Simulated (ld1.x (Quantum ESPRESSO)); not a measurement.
# Pseudopotential generation for Pm: PAW, LDA (PZ), scalar-relativistic.

Input for ld1.x (Quantum ESPRESSO) 7.5:

```
&input
   title='Pm', zed=61., rel=1, dft='PZ', iswitch=3,
   config='[Xe] 4f5 5d1 6s1 6p0',
   nld=4, rlderiv=3.15, eminld=-5.0, emaxld=5.0, deld=0.02
 /
 &inputp
   pseudotype=3, lpaw=.true., tm=.true., lloc=-1, rcloc=2.75,
   nlcc=.true., new_core_ps=.true.,
   which_augfun='BG', rmatch_augfun=1.20,
   file_pseudopw='Pm.UPF', file_wfcaegen='ae.wfc', file_wfcncgen='nc.wfc', file_beta='beta', file_chi='chi', file_wfcusgen='us.wfc'
 /
8
5S  1  0   2.00   0.00  2.25  2.90  0.0
6S  2  0   1.00   0.00  2.25  2.90  0.0
5P  2  1   6.00   0.00  2.25  2.40  0.0
6P  3  1   0.00   0.00  2.25  2.40  0.0
5D  3  2   1.00   0.00  2.60  2.85  0.0
5D  3  2   0.00   0.45  2.60  2.85  0.0
4F  4  3   5.00   0.00  1.10  1.50  0.0
4F  4  3   0.00   0.30  1.10  1.50  0.0
 &test
   configts(1)='4f5 5s2 5p6 5d1 6s1 6p0'
 /
```

Command:

```bash
ld1.x < Pm.in > Pm.out
```

The program printed (shortened: banner, matrices, multipoles, cross overlaps and the repeated all-electron block are left out):

```
Program LD1 v.7.5
     --------------------------- All-electron run ----------------------------

     Pm
     scalar relativistic calculation

     atomic number is 61.00
     dft =PZ   lsd =0 sic =0 latt =0  beta=0.20 tr2=1.0E-14
     Exchange-correlation= PZ
                           (   1   1   0   0   0   0   0)
     mesh =1259 r(mesh) = 100.89962 a.u. xmin = -7.00 dx = 0.01250
     1 Ry =  13.60569312 eV, c = 137.03599908

     n l     nl                  e(Ry)          e(Ha)          e(eV)
     1 0     1S 1( 2.00)     -3305.9105     -1652.9552    -44979.2032
     2 0     2S 1( 2.00)      -537.5130      -268.7565     -7313.2375
     2 1     2P 1( 6.00)      -480.2253      -240.1126     -6533.7974
     3 0     3S 1( 2.00)      -117.1182       -58.5591     -1593.4739
     3 1     3P 1( 6.00)       -99.1295       -49.5647     -1348.7255
     4 0     4S 1( 2.00)       -23.1903       -11.5951      -315.5196
     4 1     4P 1( 6.00)       -17.2824        -8.6412      -235.1395
     3 2     3D 1(10.00)       -74.4152       -37.2076     -1012.4701
     5 0     5S 1( 2.00)        -3.0005        -1.5003       -40.8246
     5 1     5P 1( 6.00)        -1.5917        -0.7958       -21.6558
     4 2     4D 1(10.00)        -8.9369        -4.4685      -121.5932
     4 3     4F 1( 5.00)        -0.0940        -0.0470        -1.2785
     5 2     5D 1( 1.00)        -0.0983        -0.0492        -1.3377
     6 0     6S 1( 1.00)        -0.2435        -0.1217        -3.3128
     6 1     6P 1( 0.00)        -0.0813        -0.0407        -1.1064

     final scf error:  8.8E-15 reached in  35 iterations

     Etot =  -20026.898058 Ry,  -10013.449029 Ha, -272479.829176 eV

     Ekin =   21356.804792 Ry,   10678.402396 Ha,  290574.132086 eV
     Encl =  -48715.073493 Ry,  -24357.536747 Ha, -662802.340410 eV
     Eh   =    7774.564949 Ry,    3887.282475 Ha,  105778.344864 eV
     Exc  =    -443.194306 Ry,    -221.597153 Ha,   -6029.965716 eV

     normalization and overlap integrals

     s(1S/1S) =  1.000000  <r> =   0.0232  <r2> =    0.0007  r(max) =   0.0148
     s(2S/2S) =  1.000000  <r> =   0.0990  <r2> =    0.0116  r(max) =   0.0843
     s(2P/2P) =  1.000000  <r> =   0.0871  <r2> =    0.0093  r(max) =   0.0673
     s(3S/3S) =  1.000000  <r> =   0.2608  <r2> =    0.0777  r(max) =   0.2379
     s(3P/3P) =  1.000000  <r> =   0.2590  <r2> =    0.0777  r(max) =   0.2350
     s(4S/4S) =  1.000000  <r> =   0.5931  <r2> =    0.3972  r(max) =   0.5497
     s(4P/4P) =  1.000000  <r> =   0.6281  <r2> =    0.4488  r(max) =   0.5779
     s(3D/3D) =  1.000000  <r> =   0.2363  <r2> =    0.0657  r(max) =   0.1924
     s(5S/5S) =  1.000000  <r> =   1.4410  <r2> =    2.3401  r(max) =   1.2861
     s(5P/5P) =  1.000000  <r> =   1.7038  <r2> =    3.3110  r(max) =   1.4574
     s(4D/4D) =  1.000000  <r> =   0.6884  <r2> =    0.5503  r(max) =   0.6000
     s(4F/4F) =  1.000003  <r> =   1.0852  <r2> =    1.7289  r(max) =   0.6387
     s(5D/5D) =  1.000000  <r> =   3.6281  <r2> =   16.8346  r(max) =   2.3143
     s(6S/6S) =  1.000000  <r> =   4.4679  <r2> =   22.7701  r(max) =   3.7215
     s(6P/6P) =  1.000000  <r> =   6.3921  <r2> =   47.1067  r(max) =   5.2811

     ------------------------ End of All-electron run ------------------------

     --------------------- Generating PAW atomic setup --------------------

      Generating local potential from pseudized AE potential:
      Matching radius rcloc =   2.7500

      Local pseudo, rcloc= 2.757 Estimated cut-off energy=     3.27 Ry

      Computing core charge for nlcc:

       r > 0.95 : true rho core
      Core charge pseudized with two Bessel functions
      Integrated core pseudo-charge :  24.09
      Wfc-us  5S rcutus= 2.898  Estimated cut-off energy=     6.92 Ry
      Wfc-us  6S rcutus= 2.898  Estimated cut-off energy=    14.11 Ry
      Wfc-us  5P rcutus= 2.373  Estimated cut-off energy=    14.79 Ry
      Wfc-us  6P rcutus= 2.373  Estimated cut-off energy=    25.60 Ry
      Wfc-us  5D rcutus= 2.827  Estimated cut-off energy=    14.07 Ry
      Wfc-us  5D rcutus= 2.827  Estimated cut-off energy=    16.14 Ry
      Wfc-us  4F rcutus= 1.513  Estimated cut-off energy=    69.11 Ry
      Wfc-us  4F rcutus= 1.513  Estimated cut-off energy=    73.92 Ry

     Required augmentation: BG   radius:    1.200000
     Message from routine us2paw:
     WARNING: using Bloechl style augmentation functions is not a good idea, as analytical overlap are not implemented in pwscf: use BESSEL or GAUSS instead.
     Message from routine us2paw:
     WARNING: using Bloechl style augmentation functions is not a good idea, as analytical overlap are not implemented in pwscf: use BESSEL or GAUSS instead.
     Message from routine us2paw:
     WARNING: using Bloechl style augmentation functions is not a good idea, as analytical overlap are not implemented in pwscf: use BESSEL or GAUSS instead.
     Message from routine us2paw:
     WARNING: using Bloechl style augmentation functions is not a good idea, as analytical overlap are not implemented in pwscf: use BESSEL or GAUSS instead.
     [... 1 repeated lines left out ...]
     WARNING: using Bloechl style augmentation functions is not a good idea, as analytical overlap are not implemented in pwscf: use BESSEL or GAUSS instead.
     [... 1 repeated lines left out ...]
     WARNING: using Bloechl style augmentation functions is not a good idea, as analytical overlap are not implemented in pwscf: use BESSEL or GAUSS instead.
     [... 1 repeated lines left out ...]
     WARNING: using Bloechl style augmentation functions is not a good idea, as analytical overlap are not implemented in pwscf: use BESSEL or GAUSS instead.
     [... 1 repeated lines left out ...]
     WARNING: using Bloechl style augmentation functions is not a good idea, as analytical overlap are not implemented in pwscf: use BESSEL or GAUSS instead.
     [... 1 repeated lines left out ...]
     WARNING: using Bloechl style augmentation functions is not a good idea, as analytical overlap are not implemented in pwscf: use BESSEL or GAUSS instead.
     [... 1 repeated lines left out ...]
     WARNING: using Bloechl style augmentation functions is not a good idea, as analytical overlap are not implemented in pwscf: use BESSEL or GAUSS instead.
     [... 1 repeated lines left out ...]
     WARNING: using Bloechl style augmentation functions is not a good idea, as analytical overlap are not implemented in pwscf: use BESSEL or GAUSS instead.
     [... 1 repeated lines left out ...]
     WARNING: using Bloechl style augmentation functions is not a good idea, as analytical overlap are not implemented in pwscf: use BESSEL or GAUSS instead.
     [... 1 repeated lines left out ...]
     WARNING: using Bloechl style augmentation functions is not a good idea, as analytical overlap are not implemented in pwscf: use BESSEL or GAUSS instead.
     [... 1 repeated lines left out ...]
     WARNING: using Bloechl style augmentation functions is not a good idea, as analytical overlap are not implemented in pwscf: use BESSEL or GAUSS instead.
     [... 1 repeated lines left out ...]
     WARNING: using Bloechl style augmentation functions is not a good idea, as analytical overlap are not implemented in pwscf: use BESSEL or GAUSS instead.
     [... 1 repeated lines left out ...]
     WARNING: using Bloechl style augmentation functions is not a good idea, as analytical overlap are not implemented in pwscf: use BESSEL or GAUSS instead.
     [... 1 repeated lines left out ...]
     WARNING: using Bloechl style augmentation functions is not a good idea, as analytical overlap are not implemented in pwscf: use BESSEL or GAUSS instead.
     [... 1 repeated lines left out ...]
     WARNING: using Bloechl style augmentation functions is not a good idea, as analytical overlap are not implemented in pwscf: use BESSEL or GAUSS instead.
     [... 1 repeated lines left out ...]
     WARNING: using Bloechl style augmentation functions is not a good idea, as analytical overlap are not implemented in pwscf: use BESSEL or GAUSS instead.
     [... 1 repeated lines left out ...]
     WARNING: using Bloechl style augmentation functions is not a good idea, as analytical overlap are not implemented in pwscf: use BESSEL or GAUSS instead.
     [... 1 repeated lines left out ...]
     WARNING: using Bloechl style augmentation functions is not a good idea, as analytical overlap are not implemented in pwscf: use BESSEL or GAUSS instead.
     [... 1 repeated lines left out ...]
     WARNING: using Bloechl style augmentation functions is not a good idea, as analytical overlap are not implemented in pwscf: use BESSEL or GAUSS instead.
     [... 1 repeated lines left out ...]
     WARNING: using Bloechl style augmentation functions is not a good idea, as analytical overlap are not implemented in pwscf: use BESSEL or GAUSS instead.
     [... 1 repeated lines left out ...]
     WARNING: using Bloechl style augmentation functions is not a good idea, as analytical overlap are not implemented in pwscf: use BESSEL or GAUSS instead.
     [... 1 repeated lines left out ...]
     WARNING: using Bloechl style augmentation functions is not a good idea, as analytical overlap are not implemented in pwscf: use BESSEL or GAUSS instead.
     [... 1 repeated lines left out ...]
     WARNING: using Bloechl style augmentation functions is not a good idea, as analytical overlap are not implemented in pwscf: use BESSEL or GAUSS instead.
     [... 1 repeated lines left out ...]
     WARNING: using Bloechl style augmentation functions is not a good idea, as analytical overlap are not implemented in pwscf: use BESSEL or GAUSS instead.
     [... 1 repeated lines left out ...]
     WARNING: using Bloechl style augmentation functions is not a good idea, as analytical overlap are not implemented in pwscf: use BESSEL or GAUSS instead.
     [... 1 repeated lines left out ...]
     WARNING: using Bloechl style augmentation functions is not a good idea, as analytical overlap are not implemented in pwscf: use BESSEL or GAUSS instead.
     Gaussians generated with zeta:    22.960069

     Estimated PAW energy = -554.610721 Ryd

     ------------------- End of pseudopotential generation -------------------

     Computing logarithmic derivative in   3.14368
     Computing logarithmic derivative in   3.14368
     Computing the partial wave expansion
     R is outside the sphere for l=    0 j= 0.00
     R is outside the sphere for l=    0 j= 0.00
     R is outside the sphere for l=    1 j= 0.00
     R is outside the sphere for l=    1 j= 0.00
     R is outside the sphere for l=    2 j= 0.00
     R is outside the sphere for l=    2 j= 0.00
     R is outside the sphere for l=    3 j= 0.00
     R is outside the sphere for l=    3 j= 0.00

     ---------------------- Testing the pseudopotential ----------------------

     Pm
     scalar relativistic calculation

     atomic number is 61.00   valence charge is 15.00
     dft = SLA  PZ   NOGX NOGC   lsd =0 sic =0 latt =0  beta=0.20 tr2=1.0E-14
     mesh =1259 r(mesh) = 100.89962 xmin = -7.00 dx = 0.01250

     n l     nl             e AE (Ry)        e PS (Ry)    De AE-PS (Ry)
     4 3     4F   1( 5.00)       -0.09397       -0.09422        0.00025
     1 0     5S   1( 2.00)       -3.00055       -3.00074        0.00019
     2 1     5P   1( 6.00)       -1.59167       -1.59183        0.00016
     3 2     5D   1( 1.00)       -0.09832       -0.09842        0.00010
     2 0     6S   1( 1.00)       -0.24349       -0.24354        0.00005
     3 1     6P   1( 0.00)       -0.08132       -0.08138        0.00006

     eps = 4.9E-15  iter = 12

     Etot =  -20026.898058 Ry,  -10013.449029 Ha, -272479.829176 eV
     Etotps =  -554.610725 Ry,    -277.305362 Ha,   -7545.863322 eV

     Ekin =     267.123277 Ry,     133.561638 Ha,    3634.397332 eV
     Encl =    -503.392795 Ry,    -251.696397 Ha,   -6849.007883 eV
     Ehrt =     124.852632 Ry,      62.426316 Ha,    1698.706600 eV
     Ecxc =    -443.193839 Ry,    -221.596920 Ha,   -6029.959371 eV
     (Ecc =     -76.994562 Ry,     -38.497281 Ha,   -1047.564389 eV)

     ---------------------- End of pseudopotential test ----------------------
```

The ghost test of this file was not conclusive. Its overlap operator is not positive definite in a basis up to 400 Ry (lowest eigenvalue s -0.06), so the file is unfit for use: the generalised eigenproblem breaks down once the basis is large enough, and its test numbers describe a broken file.

Generation and configuration tests took about 2.3 s on one core of a shared server CPU.

Transferability test of the new file with ld1.x, input:

```
&input
   title='Pm', zed=61., rel=1, dft='PZ', iswitch=2,
   config='[Xe] 4f5 5d1 6s1 6p0'
 /
 &test
   file_pseudo='Pm.UPF', nconf=10,
   configts(1)='4f5 5s2 5p6 5d1 6s1 6p0',
   configts(2)='4f5 5s2 5p6 5d0 6s2 6p0',
   configts(3)='4f5 5s2 5p6 5d0 6s1 6p0',
   configts(4)='4f5 5s2 5p6 5d0 6s0 6p0',
   configts(5)='4f4 5s2 5p6 5d0 6s2 6p0',
   configts(6)='4f5 5s2 5p6 5d0 6s1.5 6p0',
   configts(7)='4f5 5s2 5p5 5d0 6s2 6p0',
   configts(8)='4f5 5s2 5p6 5d0 6s1 6p1',
   configts(9)='4f5 5s2 5p6 5d1 6s1 6p0', lsdts(9)=1,
   configts(10)='4f5 5s2 5p6 5d0 6s2 6p0', lsdts(10)=1
 /
```

```bash
ld1.x < Pm.test.in > Pm.test.out
```

Pseudopotential blocks of its output, shortened (energy terms left out):

```
     ---------------------- Testing the pseudopotential ----------------------

     n l     nl             e AE (Ry)        e PS (Ry)    De AE-PS (Ry)
     4 3     4F   1( 5.00)       -0.09397       -0.09422        0.00025
     1 0     5S   1( 2.00)       -3.00055       -3.00074        0.00019
     2 1     5P   1( 6.00)       -1.59167       -1.59183        0.00016
     3 2     5D   1( 1.00)       -0.09832       -0.09842        0.00010
     2 0     6S   1( 1.00)       -0.24349       -0.24354        0.00005
     3 1     6P   1( 0.00)       -0.08132       -0.08138        0.00006

     eps = 4.9E-15  iter = 12

     Etot =  -20026.898057 Ry,  -10013.449029 Ha, -272479.829176 eV
     Etotps =  -554.610725 Ry,    -277.305362 Ha,   -7545.863322 eV

     ---------------------- End of pseudopotential test ----------------------
```

The test run then stopped with an error in new_paw_hamiltonian: “negative rho”.
